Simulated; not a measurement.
## Relaxing a trial structure of C3H5F3O2Si

The starting geometry of this gas-phase singlet was optimised with GFN2-xTB; its bonds are those of `C[SiH2]OC(=O)C(F)(F)F`.

```xyz
14

C     0.9364    2.1376    0.9878
C    -0.1791   -1.5546   -0.1321
C     0.8570   -2.5659   -0.7058
F     1.4329   -2.0841   -1.8153
F     1.8372   -2.8018    0.1761
F     0.3039   -3.7360   -1.0150
O     0.3963   -0.4358    0.1620
O    -1.3343   -1.8298   -0.0040
Si   -0.4619    0.8820    0.8091
H     1.7183    1.7732    1.6498
H     1.3989    2.3593    0.0290
H     0.5614    3.0692    1.3985
H    -1.0347    0.4197    2.0688
H    -1.4778    1.2327   -0.1777
```

Question: Where would you expect an optimisation with r2SCAN-D4/def2-SVP to take it?

Answer: It keeps its bonds, and is `C[SiH2]OC(=O)C(F)(F)F`.

The energy falls by 0.13 eV over 8 steps:

```
step  E − E(last) (eV)
   1             0.126
   2             0.019
   3             0.004
   4             0.002
   5             0.001
   6             0.000
   7             0.000
   8             0.000
```

Final geometry (Å):

```yaml
atoms:
  - { symbol: C, position_ang: [0.9031, 2.1949, 1.0150] }
  - { symbol: C, position_ang: [-0.1375, -1.5941, -0.1546] }
  - { symbol: C, position_ang: [0.8454, -2.6327, -0.7275] }
  - { symbol: F, position_ang: [1.4118, -2.1633, -1.8467] }
  - { symbol: F, position_ang: [1.8165, -2.8875, 0.1589] }
  - { symbol: F, position_ang: [0.2185, -3.7681, -1.0109] }
  - { symbol: O, position_ang: [0.4963, -0.4645, 0.1298] }
  - { symbol: O, position_ang: [-1.3107, -1.8088, 0.0001] }
  - { symbol: Si, position_ang: [-0.3860, 0.8779, 0.7920] }
  - { symbol: H, position_ang: [1.6954, 1.8560, 1.7005] }
  - { symbol: H, position_ang: [1.3688, 2.4547, 0.0516] }
  - { symbol: H, position_ang: [0.4557, 3.1096, 1.4357] }
  - { symbol: H, position_ang: [-0.9870, 0.4341, 2.0773] }
  - { symbol: H, position_ang: [-1.4358, 1.2572, -0.1901] }
```

The end wasn't checked by frequencies. Run with an electronic-structure code, 20 s on 4 threads of Arm Neoverse V1, with other jobs on the host.
